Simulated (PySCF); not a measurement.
From a computed spectrum to the compound

A species of 5 atoms with charge 1 has these harmonic modes (PBE0, small Gaussian bases with core potentials, PySCF 2.14.0):

| cm⁻¹ | km/mol | symmetry |
| --- | --- | --- |
| 127 | 6.8 | b1 |
| 343 | 3.1 | b2 |
| 404 | 38.3 | a1 |
| 636 | 2.3 | b2 |
| 798 | 129.8 | a1 |
| 800 | 33.3 | b1 |
| 949 | 113.6 | a1 |
| 1032 | 223.2 | b2 |
| 2010 | 591.1 | a1 |

Problem. Which species is it, and in which structure?

Solution. [Pr(CO3)]+ (singlet in the valence; each metal's 4f electrons, 2 of them, lie in its core potential, out of spins and levels):
```xyz
5

Pr    0.0000    0.0000   -0.7408
O     1.0984    0.0000    1.0398
O    -1.0984    0.0000    1.0398
C     0.0000    0.0000    1.8698
O     0.0000    0.0000    3.0440
```
Ideal gas at 298.15 K and 1 bar: S = 315.8 J/(mol K), Cp = 66.9 J/(mol K), H − H(0 K) = 14.5 kJ/mol (rigid rotor, harmonic modes, spin degeneracy alone, that of the 4f electrons in the core included). An lcecp potential fixes the number of 4f electrons, so in runs with it no electron can move into or out of that shell.
 This is one of several that fit.
